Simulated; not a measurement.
Gas-phase electronic energies from the program, PBE0-D4/def2-TZVP geometries. CCSD(T)/CBS is the MP2 limit (def2-TZVPP, def2-QZVPP) plus CCSD(T) − MP2 in def2-TZVPP, frozen cores. DFT in def2-TZVPP. Elements past krypton have def2 core potentials. For Br, Sn outer-core shells are correlated without core-valence functions, which leaves a few kJ/mol of doubt a bond. Scalar relativity is left out up to krypton.

Consider the redistribution: `ClB(Cl)Br` + `[F][SnH2][C](F)(F)F` → `FC(F)(F)B(Cl)Cl` + `[F][SnH2][Br]`.

| species | PBE0 energy (Eh) |
| --- | --- |
| `ClB(Cl)Br` | -3518.92503 |
| `[F][SnH2][C](F)(F)F` | -652.76904 |
| `FC(F)(F)B(Cl)Cl` | -1282.49619 |
| `[F][SnH2][Br]` | -2889.22268 |

(1) Work out ΔE.

Largest T1 diagnostic among the species: 0.014.

Results:

(1) ΔE = (-1282.49619) + (-2889.22268) − (-3518.92503) − (-652.76904) = -0.02480 Eh = -65.1 kJ/mol. CCSD(T)/CBS gives -66.6 kJ/mol.

From PBE to PBE0 (25 % exact exchange), in def2-TZVPP and without D4, ΔE moves by −8.8 kJ/mol. Leaving LDA and LC-ωPBE aside and taking each functional with its dispersion term where it has one, the values, not all of them listed here, spread over 22.3 kJ/mol, from BHLYP-D4 to revPBE-D4.

Wall-clock times of runs on species here: PBE0-D4/def2-TZVP vibrational analysis (4 runs), 42 s to 2.5 min each. They ran on 2 to 4 threads of AMD EPYC 7R13 or Arm Neoverse V1 (where recorded), plus one NVIDIA H100 GPU for one of the runs. Some shared hosts and GPUs; development build.
